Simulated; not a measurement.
Values are calculated unless marked as measured or tabulated.
Question: The francium ion Fr4+, 83 electrons, occupied as [Xe] 4f14 5d10 6p3 5f2 (not the ground configuration). Level of theory: Dirac Kohn-Sham, PBEsol, spin-unpolarised, spherical densities, finite nucleus; open shells fill j = l - 1/2 first; Fermi nuclear charge, rms radius 5.6951 fm (a radial shooting solver on a logarithmic mesh with Libxc functionals). Some entries of the table are withheld. Estimate them.

orbital  occ.  eigenvalue (eV)  <r> (bohr)
1s1/2       2        -101110.8     0.01481
2s1/2       2        -18515.01     0.06150
2p1/2       2        -17835.69     0.05012
2p3/2       4        -14928.32     0.05967
3s1/2       2        -4597.348      0.1599
3p1/2       2        -4286.098      0.1506
3p3/2       4        -3626.457      0.1679
3d3/2       4        -3118.311      0.1453
3d5/2       6        -2980.773      0.1505
4s1/2       2              (1)      0.3502
4p1/2       2        -1004.787      0.3496
4p3/2       4        -837.8054      0.3850
4d3/2       4        -613.4093      0.3850
4d5/2       6        -582.3247      0.3960
4f5/2       6              (2)      0.3943
4f7/2       8              (3)      0.4000
5s1/2       2        -261.4341      0.7502
5p1/2       2        -210.5201      0.7884
5p3/2       4        -174.5653      0.8707
5d3/2       4        -100.7841       1.010
5d5/2       6         -95.7507       1.041
6p1/2       2         -52.2927       1.874
6p3/2       1         -46.2768       2.061
5f5/2       2         -27.7263         (4)
5f7/2       0         -27.3777         (5)

Answer: 
(1) 4s1/2 eigenvalue (eV): -1143.004
(2) 4f5/2 eigenvalue (eV): -288.8291
(3) 4f7/2 eigenvalue (eV): -281.2032
(4) 5f5/2 <r> (bohr): 1.866
(5) 5f7/2 <r> (bohr): 1.896

Cost: the run behind this took 0.2 s on one thread (processor not recorded).
